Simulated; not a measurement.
The numbers below are computed, except where a source is named.
The nobelium ion No+, 101 electrons, occupied as [Rn] 5f14 7s1. Level of theory: Dirac Kohn-Sham, LDA (Slater exchange, Perdew-Wang correlation), spin-unpolarised, spherical densities, finite nucleus; Fermi nuclear charge, rms radius 5.9 fm (a radial shooting solver on a logarithmic mesh with Libxc functionals).

Unscreened Slater integrals over Kohn-Sham orbitals (cm^-1). Large and small components are both included. Empty in this configuration: 6d3/2.

\begin{tabular}{lr}
integral & value \\ \hline
F0(7s1/2,7s1/2) & 58640 \\
F0(7s1/2,5f7/2) & 74352 \\
G3(7s1/2,5f7/2) & 4096.0 \\
F0(7s1/2,5f5/2) & 74597 \\
G3(7s1/2,5f5/2) & 3719.2 \\
F0(7s1/2,6p3/2) & 71465 \\
G1(7s1/2,6p3/2) & 10008 \\
F0(7s1/2,6d3/2) & 62708 \\
G2(7s1/2,6d3/2) & 26588 \\
F0(5f7/2,5f7/2) & 186840 \\
F2(5f7/2,5f7/2) & 90898 \\
F4(5f7/2,5f7/2) & 58945 \\
F6(5f7/2,5f7/2) & 43165 \\
F0(5f7/2,5f5/2) & 190510 \\
F2(5f7/2,5f5/2) & 92900 \\
F4(5f7/2,5f5/2) & 60323 \\
G2(5f7/2,5f5/2) & 92719 \\
G4(5f7/2,5f5/2) & 60230 \\
G6(5f7/2,5f5/2) & 44141 \\
F0(5f7/2,6p3/2) & 138650 \\
F2(5f7/2,6p3/2) & 57146 \\
G2(5f7/2,6p3/2) & 35400 \\
G4(5f7/2,6p3/2) & 26053 \\
F0(5f7/2,6d3/2) & 90223 \\
F2(5f7/2,6d3/2) & 24691 \\
G3(5f7/2,6d3/2) & 10072 \\
G5(5f7/2,6d3/2) & 7415.8 \\
F0(5f5/2,5f5/2) & 194370 \\
F2(5f5/2,5f5/2) & 95116 \\
F4(5f5/2,5f5/2) & 61871 \\
F0(5f5/2,6p3/2) & 140070 \\
F2(5f5/2,6p3/2) & 56439 \\
G2(5f5/2,6p3/2) & 33371 \\
G4(5f5/2,6p3/2) & 24810 \\
F0(5f5/2,6d3/2) & 90642 \\
F2(5f5/2,6d3/2) & 23796 \\
G1(5f5/2,6d3/2) & 12569 \\
G3(5f5/2,6d3/2) & 9109.6 \\
F0(6p3/2,6p3/2) & 120070 \\
F2(6p3/2,6p3/2) & 65099 \\
F0(6p3/2,6d3/2) & 85235 \\
F2(6p3/2,6d3/2) & 37627 \\
G1(6p3/2,6d3/2) & 41604 \\
G3(6p3/2,6d3/2) & 25403 \\
F0(6d3/2,6d3/2) & 69729 \\
F2(6d3/2,6d3/2) & 35021 \\
\end{tabular}

The calculation behind this needed 0.29 s of wall time on one thread (processor not recorded).
